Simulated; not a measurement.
Results of a calculation; reference values are marked as such.
The radon ion Rn4+, 82 electrons, occupied as [Xe] 4f14 5d9 6s2 6p2 6d1 (not the ground configuration).

Level of theory: Dirac Kohn-Sham, LDA (Slater exchange, Perdew-Wang correlation), spin-unpolarised, spherical densities, finite nucleus; open shells are shared between the two j in proportion to 2j + 1; Fermi nuclear charge, rms radius 5.6915 fm (a radial shooting solver on a logarithmic mesh with Libxc functionals).

Energy parts (Ry):
part                        energy
total                  -47186.9897
kinetic                 55881.4766
electron-nucleus      -119908.1912
Hartree                 17659.3621
exchange-correlation     -819.6373

Orbitals (lengths in bohr, moments of r in powers of bohr; r(max) is where P^2 peaks):
1s1/2: occ. 2; eigenvalue (Ry) -7227.549; r(max) 0.009134; small-component weight 1.09e-01
2s1/2: occ. 2; eigenvalue (Ry) -1318.387; r(max) 0.05370; small-component weight 2.53e-02
2p1/2: occ. 2; eigenvalue (Ry) -1269.734; r(max) 0.03890; small-component weight 2.55e-02
2p3/2: occ. 4; eigenvalue (Ry) -1067.789; r(max) 0.04709; small-component weight 2.21e-02
3s1/2: occ. 2; eigenvalue (Ry) -326.2912; r(max) 0.1512; small-component weight 8.59e-03
3p1/2: occ. 2; eigenvalue (Ry) -303.9878; r(max) 0.1404; small-component weight 8.55e-03
3p3/2: occ. 4; eigenvalue (Ry) -258.3209; r(max) 0.1568; small-component weight 7.56e-03
3d3/2: occ. 4; eigenvalue (Ry) -221.6914; r(max) 0.1212; small-component weight 7.45e-03
3d5/2: occ. 6; eigenvalue (Ry) -212.1207; r(max) 0.1257; small-component weight 7.20e-03
4s1/2: occ. 2; eigenvalue (Ry) -80.74588; r(max) 0.3382; small-component weight 3.03e-03
4p1/2: occ. 2; eigenvalue (Ry) -70.88414; r(max) 0.3347; small-component weight 2.94e-03
4p3/2: occ. 4; eigenvalue (Ry) -59.38230; r(max) 0.3676; small-component weight 2.55e-03
4d3/2: occ. 4; eigenvalue (Ry) -43.31294; r(max) 0.3569; small-component weight 2.35e-03
4d5/2: occ. 6; eigenvalue (Ry) -41.16859; r(max) 0.3667; small-component weight 2.25e-03
4f5/2: occ. 6; eigenvalue (Ry) -20.16592; r(max) 0.3181; small-component weight 1.90e-03
4f7/2: occ. 8; eigenvalue (Ry) -19.64712; r(max) 0.3225; small-component weight 1.86e-03
5s1/2: occ. 2; eigenvalue (Ry) -18.66621; r(max) 0.7194; small-component weight 8.96e-04
5p1/2: occ. 2; eigenvalue (Ry) -15.05847; r(max) 0.7466; small-component weight 8.09e-04
5p3/2: occ. 4; eigenvalue (Ry) -12.59958; r(max) 0.8200; small-component weight 6.85e-04
5d3/2: occ. 3.6; eigenvalue (Ry) -7.36056; r(max) 0.9130; small-component weight 5.07e-04
5d5/2: occ. 5.4; eigenvalue (Ry) -7.01526; r(max) 0.9390; small-component weight 4.81e-04
6s1/2: occ. 2; eigenvalue (Ry) -4.90743; r(max) 1.574; small-component weight 2.14e-04
6p1/2: occ. 0.666667; eigenvalue (Ry) -3.89152; r(max) 1.729; small-component weight 1.75e-04
6p3/2: occ. 1.33333; eigenvalue (Ry) -3.45807; r(max) 1.904; small-component weight 1.48e-04
6d3/2: occ. 0.4; eigenvalue (Ry) -2.17984; r(max) 2.433; small-component weight 9.32e-05
6d5/2: occ. 0.6; eigenvalue (Ry) -2.12909; r(max) 2.495; small-component weight 9.01e-05

The highest occupied level is 6d5/2 at -28.968 eV. The density falls to 0.001 e/bohr^3 at r = 3.93 bohr.

The calculation behind this needed 0.32 s on one thread (processor not recorded).
